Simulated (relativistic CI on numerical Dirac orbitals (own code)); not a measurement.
# Line list: Electric-dipole lines, Md LXXII

Method of calculation: Dirac-Coulomb-Breit CI, separate exchange-only KLI orbitals for each configuration, model QED (radiative potential, 1s self-energy scaled to tabulated hydrogen-like ionisation energies), unscaled Slater integrals (own radial code, finite nucleus).

Configuration list (outside the closed core [Ar]): 3d¹⁰4s², 3d¹⁰4s4p, 3d¹⁰4p², 3d¹⁰4s4d, 3d¹⁰4s4f, 3d¹⁰4d², 3d¹⁰4p4d, 3d¹⁰4f², 3d¹⁰4p4f, 3d¹⁰4d4f, 3d¹⁰4s5s, 3d¹⁰4s5p, 3d¹⁰4s5d, 3d¹⁰4s5f, 3d¹⁰4s5g, 3d¹⁰4s6s, 3d¹⁰4s6p, 3d¹⁰4s6d, 3d⁹4s²4p, 3d¹⁰4s6f, 3d¹⁰4s7s, 3d⁹4s²4d, 3d⁹4s²4f, 3d⁹4s²5s, 3d⁹4s²5p, 3d⁹4s²5d. Double excitations out of closed p, d and f shells are left out; levels of such configurations are missing from the list, as are those of other unlisted configurations, and high levels can miss mixing partners. These lack a partner that the ground configuration has and come out too high: 3d⁹4s²4p, 3d⁹4s²4d, 3d⁹4s²4f, 3d⁹4s²5s, 3d⁹4s²5p.

| λ vac (Å) | Lower | Upper | A (s⁻¹) | E lower (eV) | E upper (eV) |
| --- | --- | --- | --- | --- | --- |
| 2.5413 | 3d¹⁰4s² ¹S0 [1] | 3d⁹4s²4f ¹P°1 [166] | 1.60e+15 | 0.00 | 4878.84 |
| 2.6807 | 3d¹⁰4s² ¹S0 [1] | 3d⁹4s²4f ¹P°1 [160] | 1.20e+15 | 0.00 | 4625.09 |
| 6.0718 | 3d¹⁰4s4d ³D2 [10] | 3d¹⁰4s5f ³F°3 [96] | 6.42e+13 | 958.55 | 3000.51 |
| 6.3145 | 3d¹⁰4s4d ³D3 [11] | 3d¹⁰4s5f ³F°4 [97] | 7.37e+13 | 1054.16 | 3017.66 |
| 6.3542 | 3d¹⁰4s4d ¹D2 [12] | 3d¹⁰4s5f ¹F°3 [98] | 6.90e+13 | 1067.46 | 3018.66 |
| 7.0123 | 3d¹⁰4s4f ³F°2 [17] | 3d¹⁰4s5g ³G3 [99] | 1.22e+14 | 1317.22 | 3085.32 |
| 7.0149 | 3d¹⁰4s4f ³F°3 [18] | 3d¹⁰4s5g ³G4 [100] | 1.25e+14 | 1319.38 | 3086.82 |
| 7.1075 | 3d¹⁰4s4f ³F°4 [19] | 3d¹⁰4s5g ³G5 [101] | 1.31e+14 | 1348.81 | 3093.23 |
| 7.1249 | 3d¹⁰4s4f ¹F°3 [20] | 3d¹⁰4s5g ¹G4 [102] | 1.24e+14 | 1356.74 | 3096.90 |
| 15.705 | 3d¹⁰4s4p ³P°1 [3] | 3d¹⁰4s4d ³D2 [10] | 1.36e+13 | 169.12 | 958.55 |
| 15.717 | 3d¹⁰4p² ¹D2 [8] | 3d¹⁰4p4d ³F°3 [30] | 6.82e+12 | 880.68 | 1669.54 |
| 15.735 | 3d¹⁰4p² ³P0 [4] | 3d¹⁰4p4d ³D°1 [14] | 1.38e+13 | 354.50 | 1142.47 |
| 15.875 | 3d¹⁰4p4f ³G4 [26] | 3d¹⁰4d4f ³H°5 [58] | 9.01e+12 | 1528.17 | 2309.19 |
| 17.086 | 3d¹⁰4s4p ³P°2 [5] | 3d¹⁰4p² ³P2 [21] | 8.19e+12 | 691.97 | 1417.60 |
| 17.268 | 3d¹⁰4s² ¹S0 [1] | 3d¹⁰4s4p ¹P°1 [6] | 1.11e+13 | 0.00 | 717.98 |
| 17.438 | 3d¹⁰4s4d ³D2 [10] | 3d¹⁰4p4d ³F°3 [30] | 1.14e+13 | 958.55 | 1669.54 |
| 17.485 | 3d¹⁰4s4f ³F°4 [19] | 3d¹⁰4p4f ³G5 [45] | 7.40e+12 | 1348.81 | 2057.88 |
| 17.705 | 3d¹⁰4s4d ³D3 [11] | 3d¹⁰4p4d ³F°4 [31] | 8.05e+12 | 1054.16 | 1754.46 |
| 17.722 | 3d¹⁰4s4p ¹P°1 [6] | 3d¹⁰4p² ³P2 [21] | 8.33e+12 | 717.98 | 1417.60 |
| 34.232 | 3d¹⁰4s4p ³P°2 [5] | 3d¹⁰4s4d ³D3 [11] | 1.32e+12 | 691.97 | 1054.16 |

Terms are leading LS components. Brackets give the number of a level in order of energy, since labels repeat. The list gives strong lines, with weight on those to low levels, without lines whose two gauges differ by over a factor of 2.5, among the lowest 174 of 202 levels, so that lines to higher ones, which can be the strongest, are missing. Levels whose partners in the same complex of configurations lie outside the list can be far off, and so can their lines. Rates are taken at the computed energies, electric ones in the length gauge.

At this charge energies of transitions that change n are usually good to better than 1 %, and those within a shell (Δn = 0) to a few per cent.

LS names give the leading component of a level, which can be under half, so a name can repeat, a term be missing and a line seem to break the LS rules.

Time and hardware: the calculation behind this needed 1.6 s of wall time on one thread of AMD EPYC 9R45 (Zen 5). The host was shared with other jobs.
